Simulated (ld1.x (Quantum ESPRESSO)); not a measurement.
## Logarithmic derivatives: promethium, PAW

- Element: promethium (Pm)
- Generator: ld1.x (Quantum ESPRESSO) 7.5
- Type: PAW
- Functional: PBE
- Relativity: scalar-relativistic
- Frozen core: [Kr]
- Valence charge: 25
- Reference configuration: 4d10 4f5 5s2 5p6 5d0 6s0 6p0 (charge +2)
- Partial waves: 5s (bound): rcut 2.30, rcutus 2.60 bohr; 6s (bound, empty): rcut 2.30, rcutus 2.60 bohr; 5p (bound): rcut 2.80, rcutus 3.05 bohr; 6p (bound, empty): rcut 2.80, rcutus 3.05 bohr; 4d (bound): rcut 1.25, rcutus 1.40 bohr; 5d (bound, empty): rcut 1.25, rcutus 1.40 bohr; 4f (bound): rcut 0.95, rcutus 1.00 bohr; 4f channel at 1.1 Ry: rcut 0.95, rcutus 1.00 bohr
- Local potential: all-electron potential smoothed inside 1.40 bohr (lloc = -1)
- Core correction: Bessel-smoothed model core inside 0.85 bohr
- Augmentation charge: BG, radius 0.95 bohr

The phase is arctan(r·u′/u) with u = r·R(r), unwrapped; energies in Ry, scanned from -12 to 5 Ry. A pole is an energy at which the radial function vanishes at the test radius. The pseudo phase is shifted by a multiple of π to meet the all-electron one at the reference energy, and phase errors are pseudo minus all-electron; the curves can meet again beyond the range given. Levels narrower than the energy grid can be missing from the lists of poles.

```tsv
channel	radius (bohr)	reference energy (Ry)	poles, all-electron	poles, pseudo	unbroken range about the reference energy with phases within 0.05 rad	phase error 1 Ry above the reference energy (rad)
s	3.31	-1.00	-4.01, 0.80	-4.01, 0.97	-10.4 to 1.9	+0.010
p	3.31	-0.71	-2.54, 1.86	-2.53, -1.78, 0.60	-1.3 to -0.5	-0.268
d	3.31	-1.00	-0.52, 3.77	-0.52, 3.89	below 1.2	+0.001
f	3.31	-1.12	-1.08, 1.82	-1.08, 1.82	the whole range	+0.000
```

The ghost test of this file was not conclusive. Its overlap operator is not positive definite in a basis up to 400 Ry (lowest eigenvalue s -0.0041, p -0.54), so the file is unfit for use: the generalised eigenproblem breaks down once the basis is large enough, and its test numbers describe a broken file.

Phases in the p channel:

```
E (Ry)  all-electron  pseudo
-12.00         1.478   4.620
-11.76         1.477   4.619
-11.52         1.476   4.618
-11.28         1.474   4.617
-11.04         1.473   4.615
-10.80         1.472   4.614
-10.56         1.471   4.613
-10.32         1.469   4.612
-10.08         1.468   4.610
 -9.84         1.467   4.609
 -9.60         1.465   4.607
 -9.36         1.464   4.606
 -9.12         1.462   4.604
 -8.88         1.460   4.603
 -8.64         1.458   4.601
 -8.40         1.456   4.599
 -8.16         1.454   4.597
 -7.92         1.452   4.595
 -7.68         1.450   4.593
 -7.44         1.447   4.591
 -7.20         1.445   4.588
 -6.96         1.442   4.586
 -6.72         1.439   4.583
 -6.48         1.436   4.580
 -6.24         1.432   4.577
 -6.00         1.429   4.574
 -5.76         1.425   4.570
 -5.52         1.420   4.566
 -5.28         1.415   4.562
 -5.04         1.410   4.557
 -4.80         1.403   4.552
 -4.56         1.397   4.546
 -4.32         1.388   4.539
 -4.08         1.378   4.531
 -3.84         1.366   4.521
 -3.60         1.350   4.508
 -3.36         1.327   4.489
 -3.12         1.285   4.455
 -2.88         1.157   4.350
 -2.64        -1.254   1.888
 -2.40        -1.686   1.487
 -2.16        -1.759   1.451
 -1.92        -1.804   1.548
 -1.68        -1.847  -2.104
 -1.44        -1.897  -1.974
 -1.20        -1.965  -2.000
 -0.96        -2.067  -2.079
 -0.72        -2.243  -2.243
 -0.48        -2.597  -2.644
 -0.24        -3.272  -3.574
  0.00        -3.923  -4.263
  0.24        -4.256  -4.532
  0.48        -4.423  -4.666
  0.72        -4.520  -4.752
  0.96        -4.583  -4.821
  1.20        -4.629  -4.886
  1.44        -4.664  -4.957
  1.68        -4.693  -5.047
  1.92        -4.718  -5.175
  2.16        -4.741  -5.385
  2.40        -4.763  -5.769
  2.64        -4.785  -6.379
  2.88        -4.808  -6.928
  3.12        -4.834  -7.240
  3.36        -4.865  -7.410
  3.60        -4.904  -7.514
  3.84        -4.957  -7.583
  4.08        -5.036  -7.631
  4.32        -5.174  -7.668
  4.56        -5.464  -7.697
  4.80        -6.147  -7.720
```

Run time: the calculation behind this took 1.9 s on one thread (processor not recorded).
